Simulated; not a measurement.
Reactions of `C=[CH][SnH2][Br]`.

Computed with an electronic-structure code on PBE0-D4/def2-TZVP structures; ΔE is electronic, products minus reactants. CCSD(T)/CBS adds triple-zeta CCSD(T) − MP2 to the extrapolated MP2 energy (def2 sets, frozen cores). This one scheme is used for every species. Double bonds are as drawn, so ΔE can hold a change between cis and trans. Functionals use def2-TZVPP. def2 core potentials past Kr. For Br, Ge, I, In, Sn outer-core shells are correlated without core-valence functions, which leaves a few kJ/mol of doubt a bond. Scalar relativity is left out up to krypton. One conformer a species, not always the lowest.

| reaction | CCSD(T)/CBS(def2) (kJ/mol) |
| --- | --- |
| `C=[CH][SnH2][Br]` + `O/C=C\F` → `[F][SnH2][Br]` + `C=C/C=C\O` | -141 |
| `C=[CH][SnH2][Br]` + `[OH][InH][Cl]` → `C=[CH][SnH2][Cl]` + `[OH][InH][Br]` | 6 |
| `C=[CH][SnH2][Br]` + `C=[CH][AlH2]` → `C=[CH][SnH2][CH]=C` + `[AlH2][Br]` | -31 |
| `C=[CH][SnH2][Br]` + `[CH3][Zn][NH2]` → `C=C[NH][Zn][CH3]` + `[Br][SnH3]` | 27 |
| `C=[CH][SnH2][Br]` + `Clc1ccccc1` → `[Cl][SnH2][Br]` + styrene | -142 |
| `C=[CH][SnH2][Br]` + `C[SiH](O)S` → `[OH][SnH2][Br]` + `C=C[SiH](C)S` | ? |
| `C=[CH][SnH2][Br]` + `CCI` → `C=[CH][SnH2][CH3]` + `BrCI` | ? |
| `C=[CH][SnH2][Br]` + `C1=C[SiH2]1` → `C=[CH][SnH3]` + `BrC1=C[SiH2]1` | 162 |
| `C=[CH][SnH2][Br]` + `[CH3][GeH2][F]` → `[Br][SnH3]` + `C=C[CH2][GeH2][F]` | ? |
| `C=[CH][SnH2][Br]` + `OBOCF` → `F[CH2][SnH2][Br]` + `C=COBO` | 49 |

Fill in the missing values. (Best estimate.)

The calculation gave: `C=[CH][SnH2][Br]` + `C[SiH](O)S` → `[OH][SnH2][Br]` + `C=C[SiH](C)S`: +66.1 kJ/mol; `C=[CH][SnH2][Br]` + `CCI` → `C=[CH][SnH2][CH3]` + `BrCI`: +162.9 kJ/mol; `C=[CH][SnH2][Br]` + `[CH3][GeH2][F]` → `[Br][SnH3]` + `C=C[CH2][GeH2][F]`: +28.6 kJ/mol.

Largest T1 diagnostic: 0.015, for `[OH][InH][Cl]`.

Wall-clock times of runs on species here (4 to 16 atoms): PBE0-D4/def2-TZVPP single point (30 runs), 1.3 to 7 s each on 2 to 4 threads, plus one NVIDIA H100 GPU for 2 of the runs; PBE0-D4/def2-TZVP vibrational analysis (28 runs), 27 s to 6.3 min each on 2 to 4 threads, plus one NVIDIA H100 GPU for 2 of the runs. They ran on various AMD EPYC, Arm Neoverse and Intel Xeon processors (where recorded). Some hosts and some GPUs were shared, so the times are rough. The program was a development build.
